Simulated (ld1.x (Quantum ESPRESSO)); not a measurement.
**Pseudopotential generation for thallium: ultrasoft, PBEsol, scalar-relativistic.**

Input for ld1.x (Quantum ESPRESSO) 7.5:

```
&input
   title='Tl', zed=81., rel=1, dft='PBESOL', iswitch=3,
   config='[Xe] 4f14 5d10 6s2 6p1',
   nld=3, rlderiv=3.80, eminld=-3.0, emaxld=5.0, deld=0.02
 /
 &inputp
   pseudotype=3, tm=.true., lloc=-1, rcloc=2.55,
   nlcc=.false.,
   which_augfun='PSQ', rmatch_augfun=1.60,
   file_pseudopw='Tl.UPF', file_wfcaegen='ae.wfc', file_wfcncgen='nc.wfc', file_beta='beta', file_chi='chi', file_wfcusgen='us.wfc'
 /
6
6S  1  0   2.00   0.00  1.75  1.85  0.0
6S  1  0   0.00  -0.05  1.75  1.85  0.0
6P  2  1   1.00   0.00  3.15  3.50  0.0
6P  2  1   0.00   1.00  3.15  3.50  0.0
5D  3  2  10.00   0.00  1.60  1.75  0.0
5D  3  2   0.00   0.20  1.60  1.75  0.0
 &test
   configts(1)='5d10 6s2 6p1'
 /
```

Command:

```bash
ld1.x < Tl.in > Tl.out
```

Resulting log (shortened: banner, matrices, multipoles, cross overlaps and the repeated all-electron block are left out):

```
[... start of the log left out ...]
       Zero norm: self consistency problem; state:  2 (l=  0, j=0.0)
       Zero norm: self consistency problem; state:  3 (l=  1, j=0.0)
       Zero norm: self consistency problem; state:  1 (l=  2, j=0.0)
       Zero norm: self consistency problem; state:  2 (l=  0, j=0.0)
       Zero norm: self consistency problem; state:  3 (l=  1, j=0.0)
       Zero norm: self consistency problem; state:  1 (l=  2, j=0.0)
       Zero norm: self consistency problem; state:  2 (l=  0, j=0.0)
       Zero norm: self consistency problem; state:  3 (l=  1, j=0.0)
       Zero norm: self consistency problem; state:  1 (l=  2, j=0.0)
       Zero norm: self consistency problem; state:  2 (l=  0, j=0.0)
       Zero norm: self consistency problem; state:  3 (l=  1, j=0.0)
       Zero norm: self consistency problem; state:  1 (l=  2, j=0.0)
       Zero norm: self consistency problem; state:  2 (l=  0, j=0.0)
       Zero norm: self consistency problem; state:  3 (l=  1, j=0.0)
       Zero norm: self consistency problem; state:  1 (l=  2, j=0.0)
       Zero norm: self consistency problem; state:  2 (l=  0, j=0.0)
       Zero norm: self consistency problem; state:  3 (l=  1, j=0.0)
       Zero norm: self consistency problem; state:  1 (l=  2, j=0.0)
       Zero norm: self consistency problem; state:  2 (l=  0, j=0.0)
       Zero norm: self consistency problem; state:  3 (l=  1, j=0.0)
       Zero norm: self consistency problem; state:  1 (l=  2, j=0.0)
       Zero norm: self consistency problem; state:  2 (l=  0, j=0.0)
       Zero norm: self consistency problem; state:  3 (l=  1, j=0.0)
       Zero norm: self consistency problem; state:  1 (l=  2, j=0.0)
       Zero norm: self consistency problem; state:  2 (l=  0, j=0.0)
       Zero norm: self consistency problem; state:  3 (l=  1, j=0.0)
       Zero norm: self consistency problem; state:  1 (l=  2, j=0.0)
       Zero norm: self consistency problem; state:  2 (l=  0, j=0.0)
       Zero norm: self consistency problem; state:  3 (l=  1, j=0.0)

 %%%%%%%%%%%%%%%%%%%%%%%%%%%%%%%%%%%%%%%%%%%%%%%%%%%%%%%%%%%%%%%%%%%%%%%%%%%%%%
     Error in routine run_pseudo (1):
     Errors in PS-KS equation
 %%%%%%%%%%%%%%%%%%%%%%%%%%%%%%%%%%%%%%%%%%%%%%%%%%%%%%%%%%%%%%%%%%%%%%%%%%%%%%

     stopping ...
```

The run stopped because the pseudo-atom solver did not find the valence states with the expected number of nodes, which is the usual sign of a ghost state.

The run took about 0.63 s on one core of a shared server CPU.
